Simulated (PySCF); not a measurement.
**A basis-limit estimate, worked out**

An elementary step of CH$_{5}$BF$_{2}$O, singlet (BHF₂ ([F][BH][F]) + CH₄O ([CH3][OH]) → CH₃BF₂O ([CH3][O][B]([F])[F]) + H₂; B–H, H–O broken or loosened, B–O, H–H formed or tightened). “Start” and “end” are the PBE0-D4/def2-TZVP structures reached by relaxing down either side of its saddle point, with the molecules still in contact.

Program: PySCF 2.14 with density fitting (its default auxiliary sets; JK sets also for MP2 and CCSD(T)). Basis: def2-TZVPP and def2-QZVPP. Cores are frozen in the correlated methods.

Energies in eV:

| quantity | end | start |
| --- | --- | --- |
| Hartree–Fock, triple zeta (X = 3) | -9238.27985 | -9237.36966 |
| Hartree–Fock, quadruple zeta (X = 4) | -9238.72015 | -9237.78742 |
| MP2 correlation, X = 3 | -27.91782 | -28.12457 |
| MP2 correlation, X = 4 | -30.30681 | -30.52165 |
| CCSD(T) correlation, X = 3 | -29.54378 | -29.76516 |

Task: Work out the step energy at the basis limit: extrapolate Hartree–Fock as E(X) = E∞ + A exp(−7.88 √X) and the MP2 correlation as E(X) = E∞ + B X^−2.97 (the exponents that Neese and Valeev fitted for def2-TZVPP and QZVPP), then add CCSD(T) − MP2 in triple zeta.

Result: Each step is linear, so take the differences first (end − start): Hartree–Fock -0.91019 (X = 3) and -0.93273 (X = 4); MP2 correlation 0.20675 and 0.21484; CCSD(T) correlation 0.22138.
Two points give E∞ = E(4) + w [E(4) − E(3)], with w = 1/(exp(7.88 (2 − √3)) − 1) = 0.1377 for Hartree–Fock and w = 1/((4/3)^2.97 − 1) = 0.7407 for the correlation.
Hartree–Fock: -0.93273 + 0.1377 × (-0.02254) = -0.9358 eV.
MP2 correlation: 0.21484 + 0.7407 × 0.00809 = 0.2208 eV.
CCSD(T) − MP2: 0.22138 − 0.20675 = 0.0146 eV.
Sum: -0.9358 + 0.2208 + 0.0146 = -0.7004 eV, or -16.15 kcal/mol. Plain CCSD(T) in triple zeta gives -0.6888 eV, so the larger basis shifts the result by -0.0116 eV.

No T1 diagnostic of these runs exceeds 0.013.

The step is the kind of ligand exchange by which a precursor binds to a hydroxyl group, or is hydrolysed, in atomic layer deposition of oxides.

Labels in which every atom is bracketed show which atoms are joined, not bond orders.

For scale, one of the runs: CCSD(T)/def2-TZVPP, 225 basis functions, launched by `OMP_NUM_THREADS=4 python run.py`. The run took 25 min on 4 CPU threads of an AMD EPYC (shared host), with 4.8 GiB of host memory at its peak.
